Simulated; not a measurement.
Reactions of C$_{4}$H$_{7}$FO (`CC(=CF)CO`).

Computed with an electronic-structure code on PBE0-D4/def2-TZVP structures; ΔE is electronic, products minus reactants. CCSD(T)/CBS adds triple-zeta CCSD(T) − MP2 to the extrapolated MP2 energy (def2 sets, frozen cores). This one scheme is used for every species. Double bonds are as drawn, so ΔE can hold a change between cis and trans. DFT in def2-TZVPP. Each species was taken in one conformer, which may not be the lowest.

```tsv
reaction	PBE0-D4 (kJ/mol)	PBE-D4 (kJ/mol)	CCSD(T)/CBS(def2) (kJ/mol)
`C/C(=C/F)CO` + `BC` → `BC/C(C)=C\F` + CH₃OH	6	3	10
`C/C(=C/F)CO` → `FC1CCCO1`	-86	-74	-77
`C/C(=C/F)CO` + `C=N` → `C=NCO` + `C/C=C\F`	5	4	8
`C/C(=C/F)CO` + `NBF` → `OCNBF` + `C/C=C\F`	24	24	25
```

Largest T1 diagnostic: 0.012, for `C=N`.

Wall times of runs on species here: CCSD(T)/def2-TZVPP single point (10 runs), 2.5 s to 17 min each. They ran on 2 to 4 threads of Arm Neoverse V1 or Arm Neoverse V2 (where recorded). Some shared hosts; development build.
